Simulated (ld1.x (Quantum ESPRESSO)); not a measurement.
**Logarithmic derivatives: nobelium (No), TM**

nobelium, norm-conserving Troullier–Martins (Kleinman–Bylander form), made with ld1.x (Quantum ESPRESSO) 7.5 (PBE, scalar-relativistic). Core [Xe] 4f14 5d10, reference 5f14 6s2 6p6 6d1 7s1 7p0. Waves: 6s (bound): rc 1.95 bohr; 6p (bound): rc 1.50 bohr; 6d (bound): rc 2.40 bohr; 5f (bound): rc 1.30 bohr. Local part: all-electron potential smoothed inside 1.60 bohr (lloc = -1). Core correction: none.

Occupied shells without a wave of their own: 7s. They enter only through the test configuration that unscreens the potential.

The phase is arctan(r·u′/u) with u = r·R(r), unwrapped; energies in Ry, scanned from -7 to 5 Ry. A pole is an energy at which the radial function vanishes at the test radius. The pseudo phase is shifted by a multiple of π to meet the all-electron one at the reference energy, and phase errors are pseudo minus all-electron; the curves can meet again beyond the range given. Levels narrower than the energy grid can be missing from the lists of poles.

Question: For each channel, where are the poles, and over which energies does the pseudopotential scatter like the atom?

Answer:

```
channel  radius (bohr)  reference energy (Ry)  poles, all-electron      poles, pseudo  unbroken range about the reference energy with phases within 0.05 rad  phase error 1 Ry above the reference energy (rad)
      s           2.60                  -4.74          -4.68, 3.37  -4.67, 0.07, 4.41                                       not even at the reference energy                                             -0.001
      p           2.60                  -1.92                -1.58              -1.57                                                            -2.1 to 1.3                                             +0.000
      d           2.60                  -0.05                 1.54               1.51                                                              below 3.2                                             -0.001
      f           2.60                  -0.46                -0.38              -0.37                                       not even at the reference energy                                             +0.003
```

The potential misses its own reference levels by up to 2.6 eV, so it is not fit for use.

Phases in the s channel:

```csv
E (Ry),all-electron,pseudo
-7.00,1.407,1.407
-6.74,1.403,1.403
-6.48,1.397,1.397
-6.22,1.391,1.391
-5.96,1.383,1.383
-5.70,1.374,1.374
-5.44,1.359,1.359
-5.18,1.331,1.332
-4.92,1.214,1.222
-4.66,-1.597,-1.587
-4.40,-1.716,-1.715
-4.14,-1.746,-1.746
-3.88,-1.764,-1.765
-3.62,-1.779,-1.780
-3.36,-1.793,-1.795
-3.10,-1.808,-1.810
-2.84,-1.824,-1.827
-2.58,-1.842,-1.847
-2.32,-1.863,-1.870
-2.06,-1.887,-1.900
-1.80,-1.918,-1.938
-1.54,-1.957,-1.992
-1.28,-2.007,-2.074
-1.02,-2.077,-2.219
-0.76,-2.177,-2.550
-0.50,-2.333,-3.446
-0.24,-2.587,-4.326
0.02,-2.998,-4.670
0.28,-3.510,-4.863
0.54,-3.921,-5.039
0.80,-4.176,-5.280
1.06,-4.332,-5.726
1.32,-4.433,-6.483
1.58,-4.503,-7.078
1.84,-4.555,-7.366
2.10,-4.595,-7.517
2.36,-4.627,-7.609
2.62,-4.654,-7.670
2.88,-4.677,-7.715
3.14,-4.697,-7.750
3.40,-4.715,-7.778
3.66,-4.731,-7.801
3.92,-4.747,-7.822
4.18,-4.762,-7.840
4.44,-4.777,-7.856
4.70,-4.793,-7.871
4.96,-4.809,-7.886
```

The run behind this took 2.8 s of wall time on one thread (processor not recorded).
